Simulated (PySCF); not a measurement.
This PySCF input asks for the NMR shieldings of `C[C@@H]1[C@H](F)[C@@]12[CH2][GeH2][CH2]S2`, C$_{6}$H$_{11}$FGeS; the geometry comes from GFN2-xTB.

```python
import basis_set_exchange as bse
import numpy as np
from pyscf import gto, dft
from pyscf.prop import nmr

atoms = """
C    -2.661874   -0.831222   -0.225072
C    -1.719201    0.287096    0.141381
C    -0.828802    0.896785   -0.903276
F    -0.870583    0.406447   -2.172627
C    -0.230311    0.060578    0.192848
C     0.630370    0.729009    1.238544
Ge    2.501865    0.387275    0.662610
C     2.075996   -0.996870   -0.690959
S     0.408832   -1.572542   -0.240286
H    -2.256216   -1.415025   -1.046956
H    -3.625408   -0.424198   -0.525539
H    -2.809457   -1.491552    0.626983
H    -2.113681    0.975923    0.881858
H    -0.647855    1.966985   -0.929258
H     0.387664    1.788366    1.317516
H     0.441149    0.268625    2.210925
H     3.364961   -0.137971    1.772056
H     3.175930    1.590965    0.061714
H     2.725181   -1.868117   -0.666012
H     2.046293   -0.609879   -1.709486
"""
names = dict.fromkeys(["C", "F", "Ge", "S", "H"], "pcSseg-1")
basis = {el: gto.basis.parse(bse.get_basis(n, elements=[el], fmt="nwchem")) for el, n in names.items()}
mol = gto.M(atom=atoms, basis=basis, charge=0, verbose=0)
mf = dft.RKS(mol, xc="PBE0")
mf.grids.level = 2
mf.grids.alignment = dft.numint.BLKSIZE   # the property module wants whole blocks of grid points
mf.conv_tol = 1e-9
mf.kernel()

calc = nmr.RKS(mf)   # GIAO
C = mf.mo_coeff
Co = C[:, mf.mo_occ > 0]
resp = mf.gen_response(singlet=True, hermi=2)
def vind(x):   # induced exchange potential for any number of trial vectors
    d = np.einsum("pi,xij,qj->xpq", C, 2 * x.reshape(-1, C.shape[1], Co.shape[1]), Co, optimize=True)
    return np.einsum("xpq,pi,qj->xij", resp(d - d.transpose(0, 2, 1)), C, Co, optimize=True).ravel()
mo1, _ = nmr.rhf.solve_mo1(calc, with_cphf=vind)
sigma = calc.kernel(mo1)
for i, s in enumerate(sigma):   # ppm
    print("%2d %-2s %9.2f" % (i, mol.atom_pure_symbol(i), np.trace(s) / 3))
```

**Question.** What are the results?

**Answer.** 
```
 0 C     174.57
 1 C     159.88
 2 C     105.75
 3 F     417.51
 4 C     140.34
 5 C     161.25
 6 Ge   1442.82
 7 C     169.65
 8 S     480.25
 9 H      30.23
10 H      30.44
11 H      30.16
12 H      30.55
13 H      27.55
14 H      31.15
15 H      30.02
16 H      27.48
17 H      27.27
18 H      29.69
19 H      29.33
```

These numbers come from an equivalent density-fitted implementation of the same equations, which agrees with the script to about 0.01 ppm for H and up to a few tenths of a ppm for heavy atoms, so last digits may differ.

Relativistic effects, spin–orbit coupling among them, are left out; they matter for Ge and for the light atoms bonded to it.

Size and cost of the density-fitted run: 239 basis functions, 2.2 min wall time on 1 thread of an Arm Neoverse N1, shared host; peak memory 1.2 GiB.
